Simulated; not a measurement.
Fractional charge and spin in the 6p shell of curium: the spin-up occupation runs from 2 to 3 and the spin-down occupation from 2 to 3; the fullest corner is Cm3+, [Hg] 5f(up 3.5, down 3.5) 6p(up 3, down 3). Calculated with a radial shooting solver on a logarithmic mesh with Libxc functionals: scalar-relativistic Kohn-Sham, r2SCAN, spin-polarised, spherical densities, finite nucleus; meta-GGA in the generalised Kohn-Sham scheme; Fermi nuclear charge, rms radius of each element as measured or else 0.836 A^(1/3) + 0.57 fm. Energy (eV) minus the two flat planes that join the four corners (they meet along the diagonal where the two added fractions sum to one electron); zero is where a piecewise linear energy would lie.

down \ up       2     2.5       3
2           0.000  -1.552   0.000
2.5        -1.552   0.308  -1.484
3           0.000  -1.484   0.000

Corners above the fullest one (they belong to Cm4+ and the next ion): (up 3, down 2) 56.256 eV, (up 2, down 3) 56.256 eV, (up 2, down 2) 125.89 eV. With half an added electron in each spin the energy lies 0.308 eV from the planes, and with half an added electron in spin up alone -1.552 eV. The planes are only a guide here: the flat-plane condition holds for ground states with one frontier orbital, while this shell lies below other occupied shells, so the corners above the fullest one are inner-hole states and not the ground states of those ions.

Cost: 6 timed runs behind this took 0.38 to 5.5 s of wall time each (median 0.4 s), on one thread (processor not recorded).
